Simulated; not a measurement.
Reactions of CH$_{3}$BClNO, SMILES `ClB1NCO1`.

Gas-phase electronic energies from the program, PBE0-D4/def2-TZVP geometries. CBS: MP2 limit from def2 TZ/QZ plus the TZ coupled-cluster correction, frozen cores. This one scheme is used for every species, atoms too. DFT in def2-TZVPP. No spin–orbit coupling; open shells (•) take unrestricted orbitals. Spin–orbit coupling would lower the free atoms: a little for B, C, Cl, O. Bonds to Ge are less sure, by a few kJ/mol each and by 10 to 20 or more in all where they break to atoms, as the def2 sets lack core-valence functions. Scalar relativity is left out up to krypton. One conformer a species, not always the lowest.

```csv
reaction,CCSD(T)/CBS(def2) (kJ/mol)
`ClB1NCO1` + H₂ → `B1NCO1` + HCl,61
`ClB1NCO1` → B• + C• + Cl• + 3 H• + N• + O•,3270
`ClB1NCO1` + `Cl[SiH2][NH][GeH2][Cl]` → `B1NCO1` + `[Cl][GeH2][NH][SiH](Cl)Cl`,?
`ClB1NCO1` → `N=CB(O)Cl`,18
`ClB1NCO1` → `BOC(=N)Cl`,?
`ClB1NCO1` + NH₃ → `NB1NCO1` + HCl,-4
`ClB1NCO1` + H–F → `FB1NCO1` + HCl,-48
`ClB1NCO1` + `NCBO` → `NB1NCO1` + `OBCCl`,-23
```

Task: Fill in the missing values. (Best estimate.)

Result: The calculation gave: `ClB1NCO1` + `Cl[SiH2][NH][GeH2][Cl]` → `B1NCO1` + `[Cl][GeH2][NH][SiH](Cl)Cl`: -22.1 kJ/mol; `ClB1NCO1` → `BOC(=N)Cl`: +222.4 kJ/mol.

Largest T1 diagnostic: 0.014, for `BOC(=N)Cl`.

Wall-clock times of runs on species here: PBE0-D4/def2-TZVP vibrational analysis (11 runs), 0.15 s to 3.9 min each. They ran on 2 to 4 threads of various AMD EPYC and Arm Neoverse processors (where recorded). Some shared hosts; development build.
